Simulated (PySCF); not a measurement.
Isomers of C2H8B2. Gas-phase values, no solvent. One relaxed conformer stands for each flexible species; it need not be the lowest. Strings in code marks are SMILES.

Method: PySCF with PBE-D3(BJ)/def2-TZVP // B3LYP-D3(BJ)/def2-TZVP. Excitations are Tamm–Dancoff values on a coarser integration grid. The basis has no diffuse functions, so Rydberg states are missing or too high.

```tsv
species	HOMO (eV)	S1 excitation (TDA) (eV)
`CBBC` (C–B–B–C torsion 90°)	___	4.57
`BCCB`	-7.32	___
`BCBC`	-7.36	4.87
`BBCC`	-6.65	4.40
```

Q: Complete the blanks.

A: 
- `CBBC` (C–B–B–C torsion 90°), HOMO (eV): -6.21
- `BCCB`, S1 excitation (TDA) (eV): 4.95
